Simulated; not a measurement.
Reactions of C3H9BO (`BC(O)CC`).

Program: an electronic-structure code. Geometries: PBE0-D4/def2-TZVP. ΔE: electronic, gas phase. CCSD(T)/CBS adds triple-zeta CCSD(T) − MP2 to the extrapolated MP2 energy (def2 sets, frozen cores). This one scheme is used for every species. Functionals use def2-TZVPP. One conformer a species, not always the lowest. Close contacts that the SMILES don't draw, and that count in the energies: O···B 1.67 Å in `BC(O)CC`; O···B 1.68 Å in `BCO`; O···B 1.65 Å in `BC(O)OC`.

| reaction | ωB97M-V (kcal/mol) | HF/CBS(def2) (kcal/mol) | CCSD/CBS(def2) (kcal/mol) | B2PLYP (kcal/mol) | CCSD(T)/CBS(def2) (kcal/mol) |
| --- | --- | --- | --- | --- | --- |
| `BC(O)CC` → `CBOCC` | -46.3 | -55.2 | -47.7 | -48.7 | -46.6 |
| `BC(O)CC` + `CSS` → `CCSSC` + `BCO` | 2.7 | 4.0 | 2.8 | 2.3 | 2.2 |
| `BC(O)CC` + `CCN` → `BCCN` + `CCCO` | 3.2 | -5.9 | 0.9 | 2.1 | 2.4 |
| `BC(O)CC` + `F[SiH2]N[SiH3]` → `BN([SiH3])[SiH2]F` + `CCCO` | -25.3 | -33.6 | -27.5 | -26.8 | -26.6 |
| `BC(O)CC` + dimethylamine → `BN(C)C` + `CCCO` | -35.8 | -42.3 | -37.9 | -37.9 | -37.2 |
| `BC(O)CC` + `C=C(N)O` → `BOC(=C)N` + `CCCO` | -26.5 | -36.0 | -29.1 | -29.3 | -28.1 |
| `BC(O)CC` + `CNCN` → `BN(C)CN` + `CCCO` | -34.5 | -40.2 | -36.3 | -36.3 | -35.7 |
| `BC(O)CC` + H₂ → `BCO` + ethane | -10.0 | -15.9 | -10.8 | -11.8 | -9.6 |
| `BC(O)CC` + H–F → `BC(F)CC` + H₂O | 2.3 | -7.2 | 1.1 | 1.5 | 2.8 |
| `BC(O)CC` + CH₃OH → `BC(O)OC` + ethane | 2.3 | 2.4 | 4.3 | 1.3 | 3.8 |

Largest T1 diagnostic: 0.014, for `BOC(=C)N`.

Wall-clock times of runs on species here (2 to 14 atoms): PBE0-D4/def2-TZVPP single point (23 runs), 0.05 to 6 s each on 2 to 4 threads; CCSD(T)/def2-TZVPP single point (23 runs), 0.1 s to 8.4 min each on 2 to 4 threads, plus one NVIDIA H100 GPU for one of the runs. They ran on various AMD EPYC, Arm Neoverse and Intel Xeon processors (where recorded). Some hosts and some GPUs were shared with other jobs. The program was a development build.
